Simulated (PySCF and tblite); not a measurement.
The numbers below are computed, except where a source is named.
## Dynamics report: pyramidal inversion

System: C₅H₁₀NS (charge -1), numbered as in [S-:1][CH2:2][C@H:3]1[CH2:4][CH2:5][NH:6][CH2:7]1.

Motion: pyramidal inversion at N6. Geometries: GFN2-xTB; energies: PBE0/pcSseg-1 + D3(BJ); zero-point and thermal terms from GFN2-xTB harmonic modes (soft modes blended into free rotors). Rates follow Eyring's equation with the number of equivalent paths and no tunnelling. Programs: tblite and PySCF.

```tsv
point	symmetry	E(GFN2) kcal/mol	E(DFT) kcal/mol	ZPE change kcal/mol	lowest mode cm⁻¹
start	C1	0.0	0.0	0.00	57
saddle	C1	8.3	6.5	-1.67	602i
end	C1	1.0	1.7	0.06	46
```

```
Electronic barrier                                      : 6.5 kcal/mol
Barrier with zero-point energy                          : 4.8 kcal/mol
ΔH‡ (298 K)                                             : 4.8 kcal/mol
ΔS‡ (298 K, symmetry apart)                             : 0.5 cal/(mol K)
Paths                                                   : 1 equivalent path
End point                                               : a different minimum
Mean lifetime of the start against this motion at 298 K : 430 ps
Cost                                                    : 100 s on 1 thread of Intel Xeon Platinum 8375C @ 2.90GHz (shared host) (rough), peak memory 0.83 GiB, launched as `OMP_NUM_THREADS=1 python ens_run.py task.json out`
```

```csv
T/K,ΔG‡ kcal/mol,k s⁻¹,ΔG kcal/mol,k back s⁻¹
200,4.8,2.7×10⁷,1.7,1.9×10⁹
250,4.7,4×10⁸,1.7,1.1×10¹⁰
298,4.7,2.3×10⁹,1.6,3.7×10¹⁰
350,4.7,9.2×10⁹,1.6,9.5×10¹⁰
400,4.6,2.5×10¹⁰,1.6,1.9×10¹¹
500,4.6,1×10¹¹,1.6,5.1×10¹¹
```

ΔG and ΔG‡ leave out symmetry numbers and mirror images; rates count paths: 1 out, 1 back.

The ion is treated without a counter-ion.
